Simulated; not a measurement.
Values are calculated unless marked as measured or tabulated.
B, 5 electrons, occupied as [He] 2s2 2p1. Level of theory: scalar-relativistic Kohn-Sham, OLYP, spin-polarised, spherical densities, finite nucleus; open shells are filled with parallel spins first; Fermi nuclear charge, rms radius 2.406 fm (a radial shooting solver on a logarithmic mesh with Libxc functionals).

Local quantities along the radius. ELF = 1/(1 + alpha^2) is the electron localisation function; alpha = (tau - tau_W)/tau_unif compares the Pauli kinetic energy density with that of the uniform gas (summed over spins). tau is taken from the large components.

```
   r/bohr * ELF (the largest magnitude, 1, reaches the edge; | marks zero)
  0.01927 |                                                      *
  0.02411 |                                                      *
  0.02993 |                                                      *
  0.03714 |                                                      *
  0.04647 |                                                      *
  0.05767 |                                                      *
  0.07215 |                                                      *
  0.08955 |                                                      *
   0.1111 |                                                      *
    0.139 |                                                      *
   0.1726 |                                                      *
   0.2159 |                                                      *
   0.2679 |                                                      *
   0.3325 |                                                      *
    0.416 |                                                  *
   0.5163 |                         *
    0.646 |   *
   0.8017 | *
    0.995 |            *
    1.245 |                                          *
    1.545 |                                                 *
    1.933 |                                                  *
    2.399 |                                                *
    2.977 |                                         *
    3.725 |                         *
    4.623 |        *
    5.784 | *
    7.178 *
    8.909 *
```

On this mesh the ELF has minima near r = 0.72 bohr, which separate the shells, and maxima near 1.7 (0.93).

Time and hardware: the calculation behind this took 0.07 s of wall time on one thread (processor not recorded).
